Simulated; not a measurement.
# Molecular dynamics of C2H6SSi2

input.yaml

```yaml
crystal:
  periodic: [false, false, false]
  atoms:
    - { symbol: C, position_ang: [-0.90653, 1.934821, 0.512155] }
    - { symbol: C, position_ang: [-0.380752, 0.806033, 0.012367] }
    - { symbol: Si, position_ang: [0.331392, -0.70356, 0.899224] }
    - { symbol: Si, position_ang: [0.681023, -1.430346, -1.201506] }
    - { symbol: S, position_ang: [-0.222341, 0.458361, -1.756251] }
    - { symbol: H, position_ang: [-0.978233, 2.107043, 1.592617] }
    - { symbol: H, position_ang: [-1.291533, 2.744888, -0.1196] }
    - { symbol: H, position_ang: [-0.636526, -1.415262, 1.707997] }
    - { symbol: H, position_ang: [1.486252, -0.407223, 1.721613] }
    - { symbol: H, position_ang: [2.044018, -1.570936, -1.672589] }
    - { symbol: H, position_ang: [-0.061469, -2.580819, -1.675328] }
basis:
  gaussian: { orbitals: STO-3G }
hamiltonian:
  xc: b3lyp
  dispersion: d4
md:
  timestep: 0.5
  n_steps: 166
  ensemble: nvt_nose_hoover
  temperature: 400.0
  initial_velocities: maxwell_boltzmann
  seed: 469106
  nose_hoover: { tau: 1.0, chain_length: 1 }
scf:
  lower_state_search: "off"
```

Run as:

```bash
$ dft run input.yaml --threads 1 --pin off --max-ram 2048MiB --backend cpu --events-out ev --progress --plain --runs-dir out
```

It starts from a relaxed structure.

Output, in part (step lines, the closing report, with atoms numbered from 0):

```
md step     0: t =     0.00 fs  T =   400.0 K  F+E_penalty+E_count = -28434.88054137 eV  E_kin = 0.465336 eV  conserved = -28434.41520537 eV  (12 SCF iters)
[... lines left out ...]
Total energy: -28434.40320860 eV, -1044.9450443854 hartree
Atom 0 at    -0.807507     2.070565     0.561249 Å, force     2.112681    -3.260794    -1.626516 eV/Å
Atom 1 at    -0.287901     0.871912     0.015622 Å, force    -2.086627     2.019987     1.189117 eV/Å
Atom 2 at     0.260077    -0.757291     0.833118 Å, force    -0.395410     0.893396     1.996943 eV/Å
Atom 3 at     0.815427    -1.409655    -1.166355 Å, force    -0.393754     0.591213    -1.952900 eV/Å
Atom 4 at    -0.355864     0.407138    -1.746763 Å, force     0.959334    -0.354474     0.485301 eV/Å
Atom 5 at    -0.788588     2.269566     1.634816 Å, force    -0.005298    -0.120194     0.191858 eV/Å
Atom 6 at    -1.040905     2.925281    -0.072036 Å, force    -0.352972     0.161106    -0.226959 eV/Å
Atom 7 at    -0.830918    -1.583172     1.319080 Å, force    -0.131986     0.216228    -0.100795 eV/Å
Atom 8 at     1.101726    -0.553745     1.998184 Å, force     0.290209    -0.156009    -0.245692 eV/Å
Atom 9 at     2.166848    -1.453341    -1.690035 Å, force     0.033967     0.180648     0.176542 eV/Å
Atom 10 at     0.157024    -2.579632    -1.698340 Å, force    -0.030144    -0.171105     0.113100 eV/Å
Dipole moment:     0.250851    -0.367070     0.084362 e Å
```

The steps, from the saved trajectory:

```json
{"time (fs)": "0.0", "T (K)": "400", "potential energy less start (eV)": "0.000", "conserved less start (meV/atom)": "0.00"}
{"time (fs)": "2.5", "T (K)": "377", "potential energy less start (eV)": "0.132", "conserved less start (meV/atom)": "0.12"}
{"time (fs)": "5.0", "T (K)": "411", "potential energy less start (eV)": "0.292", "conserved less start (meV/atom)": "0.10"}
{"time (fs)": "7.5", "T (K)": "419", "potential energy less start (eV)": "0.446", "conserved less start (meV/atom)": "0.20"}
{"time (fs)": "10.0", "T (K)": "331", "potential energy less start (eV)": "0.491", "conserved less start (meV/atom)": "0.06"}
{"time (fs)": "12.5", "T (K)": "497", "potential energy less start (eV)": "0.655", "conserved less start (meV/atom)": "0.19"}
{"time (fs)": "15.0", "T (K)": "299", "potential energy less start (eV)": "0.772", "conserved less start (meV/atom)": "0.18"}
{"time (fs)": "17.5", "T (K)": "515", "potential energy less start (eV)": "0.757", "conserved less start (meV/atom)": "0.21"}
{"time (fs)": "20.0", "T (K)": "321", "potential energy less start (eV)": "0.707", "conserved less start (meV/atom)": "0.08"}
{"time (fs)": "22.5", "T (K)": "445", "potential energy less start (eV)": "0.864", "conserved less start (meV/atom)": "0.30"}
{"time (fs)": "25.0", "T (K)": "430", "potential energy less start (eV)": "0.863", "conserved less start (meV/atom)": "0.29"}
{"time (fs)": "27.5", "T (K)": "342", "potential energy less start (eV)": "0.699", "conserved less start (meV/atom)": "0.15"}
{"time (fs)": "30.0", "T (K)": "478", "potential energy less start (eV)": "0.539", "conserved less start (meV/atom)": "0.10"}
{"time (fs)": "32.5", "T (K)": "308", "potential energy less start (eV)": "0.492", "conserved less start (meV/atom)": "0.09"}
{"time (fs)": "35.0", "T (K)": "466", "potential energy less start (eV)": "0.451", "conserved less start (meV/atom)": "0.15"}
{"time (fs)": "37.5", "T (K)": "353", "potential energy less start (eV)": "0.324", "conserved less start (meV/atom)": "0.03"}
{"time (fs)": "40.0", "T (K)": "395", "potential energy less start (eV)": "0.281", "conserved less start (meV/atom)": "0.10"}
{"time (fs)": "42.5", "T (K)": "399", "potential energy less start (eV)": "0.259", "conserved less start (meV/atom)": "0.05"}
{"time (fs)": "45.0", "T (K)": "382", "potential energy less start (eV)": "0.326", "conserved less start (meV/atom)": "0.16"}
{"time (fs)": "47.5", "T (K)": "410", "potential energy less start (eV)": "0.292", "conserved less start (meV/atom)": "0.01"}
{"time (fs)": "50.0", "T (K)": "413", "potential energy less start (eV)": "0.426", "conserved less start (meV/atom)": "0.21"}
{"time (fs)": "52.5", "T (K)": "339", "potential energy less start (eV)": "0.430", "conserved less start (meV/atom)": "0.07"}
{"time (fs)": "55.0", "T (K)": "529", "potential energy less start (eV)": "0.463", "conserved less start (meV/atom)": "0.16"}
{"time (fs)": "57.5", "T (K)": "273", "potential energy less start (eV)": "0.410", "conserved less start (meV/atom)": "0.02"}
{"time (fs)": "60.0", "T (K)": "566", "potential energy less start (eV)": "0.508", "conserved less start (meV/atom)": "0.20"}
{"time (fs)": "62.5", "T (K)": "287", "potential energy less start (eV)": "0.490", "conserved less start (meV/atom)": "0.05"}
{"time (fs)": "65.0", "T (K)": "502", "potential energy less start (eV)": "0.548", "conserved less start (meV/atom)": "0.18"}
{"time (fs)": "67.5", "T (K)": "345", "potential energy less start (eV)": "0.539", "conserved less start (meV/atom)": "0.06"}
{"time (fs)": "70.0", "T (K)": "394", "potential energy less start (eV)": "0.717", "conserved less start (meV/atom)": "0.33"}
{"time (fs)": "72.5", "T (K)": "435", "potential energy less start (eV)": "0.643", "conserved less start (meV/atom)": "0.07"}
{"time (fs)": "75.0", "T (K)": "386", "potential energy less start (eV)": "0.655", "conserved less start (meV/atom)": "0.20"}
{"time (fs)": "77.5", "T (K)": "348", "potential energy less start (eV)": "0.565", "conserved less start (meV/atom)": "0.08"}
{"time (fs)": "80.0", "T (K)": "458", "potential energy less start (eV)": "0.604", "conserved less start (meV/atom)": "0.19"}
{"time (fs)": "82.5", "T (K)": "313", "potential energy less start (eV)": "0.507", "conserved less start (meV/atom)": "0.11"}
```

All steps were run. The conserved energy stayed within 0.39 meV per atom of its start (net change 0.076 meV per atom), so the integration is sound. A run of 0.083 ps of so small a system gives no equilibrium averages. Limits of this set-up: minimal basis.

The same pairs are bonded in the first frame and the last. Pairs count as bonded within 1.25 times the sum of covalent radii (0.12 Å more for H–H).

Last frame:

```xyz
11
Properties=species:S:1:pos:R:3
C -0.807 2.071 0.561
C -0.288 0.872 0.016
Si 0.260 -0.757 0.833
Si 0.815 -1.410 -1.166
S -0.356 0.407 -1.747
H -0.789 2.270 1.635
H -1.041 2.925 -0.072
H -0.831 -1.583 1.319
H 1.102 -0.554 1.998
H 2.167 -1.453 -1.690
H 0.157 -2.580 -1.698
```

Time of the run: 4.8 min on 1 thread of Arm Neoverse V2, with other jobs on the host, peak memory 0.098 GiB.
